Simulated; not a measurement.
Cartesian coordinates in Å:
```
C -1.902 0.162 -0.763
C -0.453 -0.220 -0.615
O 0.026 0.355 0.608
Sn 1.843 0.091 1.156
F 3.083 0.764 -0.103
F 2.149 0.967 2.793
F 2.271 -1.736 1.385
H -2.011 1.247 -0.800
H -2.305 -0.259 -1.687
H -2.487 -0.218 0.076
H 0.131 0.157 -1.463
H -0.346 -1.310 -0.586
```

The species carries charge 0 and has multiplicity 1. Sn takes the def2 core potential.

Question: List the PBE0/def2-TZVPP orbital energies in eV. (An estimate is asked.)

Answer: Computed: Occupied: -673.95, -673.86, -673.86, -523.81, -280.25, -278.38, -142.08, -96.77, -96.76, -96.71, -33.40, -33.34, -33.02, -31.01, -30.50, -30.48, -29.67, -29.66, -28.21, -21.58, -17.83, -15.89, -14.00, -13.98, -13.21, -13.05, -12.28, -12.16, -11.98, -11.97, -11.82, -11.81, -11.75, -11.20, -11.01, -9.64, -9.03. Lowest empty: -2.82, 0.44, 0.56, 0.93, 1.43, 2.59, 2.83, 2.94.
